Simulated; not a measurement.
Be I, 4 electrons, occupied as [He] 2s1.5 3s0.5 (fractional occupations, a model configuration). Method: Dirac Kohn-Sham, BLYP, spin-unpolarised, spherical densities, point nucleus; computed with a radial shooting solver on a logarithmic mesh with Libxc functionals.

Normalised radial functions P(r) = r R(r) (large component), r in bohr:

r         1s1/2   2p1/2   2p3/2
0.01812  0.2484  0.0006  0.0006
0.0206   0.2795  0.0008  0.0008
0.02322  0.3118  0.0010  0.0010
0.02618  0.3474  0.0012  0.0012
0.02976  0.3892  0.0015  0.0015
0.03355  0.4321  0.0020  0.0019
0.03813  0.4822  0.0025  0.0025
0.04299  0.5331  0.0031  0.0031
0.04887  0.5918  0.0040  0.0040
0.0551   0.6508  0.0050  0.0050
0.06212  0.7134  0.0063  0.0063
0.0706   0.7839  0.0080  0.0080
0.07961  0.8527  0.0100  0.0100
0.09048  0.9282  0.0127  0.0127
0.102    0.9999  0.0158  0.0157
0.115    1.0710  0.0196  0.0195
0.1307   1.1445  0.0246  0.0245
0.1474   1.2091  0.0303  0.0302
0.1675   1.2709  0.0377  0.0377
0.1889   1.3195  0.0462  0.0461
0.213    1.3566  0.0563  0.0562
0.242    1.3803  0.0692  0.0691
0.2729   1.3853  0.0836  0.0835
0.3102   1.3697  0.1016  0.1015
0.3497   1.3339  0.1213  0.1212
0.3975   1.2726  0.1456  0.1455
0.4481   1.1939  0.1716  0.1715
0.5053   1.0966  0.2008  0.2006
0.5743   0.9756  0.2353  0.2352
0.6475   0.8509  0.2708  0.2707
0.7359   0.7118  0.3114  0.3113
0.8297   0.5821  0.3515  0.3513
0.9355   0.4587  0.3925  0.3923
1.063    0.3398  0.4357  0.4355
1.199    0.2444  0.4743  0.4742
1.363    0.1625  0.5121  0.5120
1.536    0.1045  0.5420  0.5420
1.746    0.0607  0.5646  0.5645
1.969    0.0338  0.5742  0.5741
2.22     0.0173  0.5708  0.5708
2.523    0.0076  0.5520  0.5520
2.844    0.0032  0.5202  0.5203
3.233    0.0011  0.4730  0.4730
3.645    0.0003  0.4186  0.4187
4.11     0.0001  0.3579  0.3579
4.671    0.0000  0.2902  0.2903
5.266    0.0000  0.2283  0.2283
5.985    0.0000  0.1684  0.1684
6.749    0.0000  0.1211  0.1212
7.609    0.0000  0.0829  0.0830
8.648    0.0000  0.0517  0.0517
9.751    0.0000  0.0308  0.0309
11.08    0.0000  0.0162  0.0162
12.49    0.0000  0.0081  0.0081
14.2     0.0000  0.0034  0.0034
16.01    0.0000  0.0014  0.0014
18.05    0.0000  0.0005  0.0005
20.52    0.0000  0.0001  0.0001
23.13    0.0000  0.0000  0.0000
26.29    0.0000  0.0000  0.0000
29.65    0.0000  0.0000  0.0000

1s1/2: eigenvalue -110.18 eV, 0 radial nodes, <r> = 0.421 bohr, 90 % of the charge inside 0.759 bohr. 2p1/2 (empty): eigenvalue -3.954 eV, 0 radial nodes, <r> = 2.78 bohr, 90 % of the charge inside 4.67 bohr. 2p3/2 (empty): eigenvalue -3.952 eV, 0 radial nodes, <r> = 2.78 bohr, 90 % of the charge inside 4.67 bohr.

Cost: the run behind this took 0.04 s on one thread (processor not recorded).
